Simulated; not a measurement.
Reactions of H₅InO₃Si, SMILES `[OH][In]([OH])[O][SiH3]`.

Calculated with an electronic-structure code (gas phase, PBE0-D4/def2-TZVP geometries, no zero-point term in ΔE). CCSD(T)/CBS adds triple-zeta CCSD(T) − MP2 to the extrapolated MP2 energy (def2 sets, frozen cores). This one scheme is used for every species. DFT in def2-TZVPP. B3LYP here is the variant with VWN-RPA as its local correlation; programs differ in this. Open shells (•) are unrestricted, without spin–orbit coupling. def2 core potentials past Kr. For In outer-core shells are correlated without core-valence functions, which leaves a few kJ/mol of doubt a bond. One conformer a species, not always the lowest.

```
                                                                                                 reaction  ωB97X-V (kJ/mol)  B3LYP-D4 (kJ/mol)  CCSD/CBS(def2) (kJ/mol)  ωB97M-V (kJ/mol)
        `[OH][In]([OH])[O][SiH3]` + `[OH][In]([F])[SH]` → `[F][In]([SH])[O][SiH3]` + `[OH][In]([OH])[OH]`                 1                  1                        0                 1
                                `[OH][In]([OH])[O][SiH3]` + `S=CBS` → `[OH][In]([SH])[O][SiH3]` + `OBC=S`              -118               -118                     -120              -122
`[OH][In]([OH])[O][SiH3]` + `C[N](C)[In]([OH])[Cl]` → `C[N](C)[In]([OH])[O][SiH3]` + `[OH][In]([OH])[Cl]`                 1                  0                        2                 1
      `[OH][In]([OH])[O][SiH3]` + `[OH][Al]([SH])[Cl]` → `[OH][In]([SH])[O][SiH3]` + `[OH][Al]([OH])[Cl]`               -90                -96                      -94               -94
                                       `[OH][In]([OH])[O][SiH3]` + H₂S → `[OH][In]([OH])[SH]` + `O[SiH3]`               -50                -54                      -49               -54
                                   `[OH][In]([OH])[O][SiH3]` + `CNC` → `C[N](C)[In]([OH])[O][SiH3]` + H₂O                20                 17                       12                18
                                               `[OH][In]([OH])[O][SiH3]` → `[OH][In][O][SiH3]`• + `[OH]`•               362                331                      363               358
                                        `[OH][In]([OH])[O][SiH3]` + HCl → `[OH][In]([Cl])[O][SiH3]` + H₂O               -87                -87                      -89               -89
                                   `[OH][In]([OH])[O][SiH3]` + CH₃NH₂ → `CN[SiH3]` + `[OH][In]([OH])[OH]`                54                 52                       58                53
                                      `[OH][In]([OH])[O][SiH3]` + CH₃OH → `C[O][In]([OH])[O][SiH3]` + H₂O                 7                  4                        4                 7
```

(1) Give the CCSD(T)/CBS values in the same order. (An estimate is asked.)

Largest T1 diagnostic: 0.020, for `[OH][In][O][SiH3]`•.

Results:

(1) The program gave: 1, -114, 3, -91, -48, 10, 375, -87, 57, 3 kJ/mol.

Wall times of runs on species here (2 to 17 atoms): PBE0-D4/def2-TZVPP single point (25 runs), 0.2 to 12 s each on 2 to 4 threads, plus one NVIDIA H100 GPU for 2 of the runs; B3LYP-D4/def2-TZVPP single point (25 runs), 0.25 to 18 s each on 2 to 4 threads, plus one NVIDIA H100 GPU for 2 of the runs; wB97X-V/def2-TZVPP single point (25 runs), 0.45 to 27 s each on 2 to 4 threads, plus one NVIDIA H100 GPU for 2 of the runs; wB97M-V/def2-TZVPP single point (25 runs), 0.55 to 38 s each on 2 to 4 threads, plus one NVIDIA H100 GPU for 2 of the runs; PBE0-D4/def2-TZVP relaxation (25 runs), 0.6 s to 3.7 min each on 2 to 4 threads, plus one NVIDIA H100 GPU for 3 of the runs; PBE0-D4/def2-TZVP vibrational analysis (18 runs), 0.8 s to 4.6 min each on 2 to 4 threads. They ran on various AMD EPYC, Arm Neoverse and Intel Xeon processors (where recorded). Some hosts and some GPUs were shared, and the program was a development build.
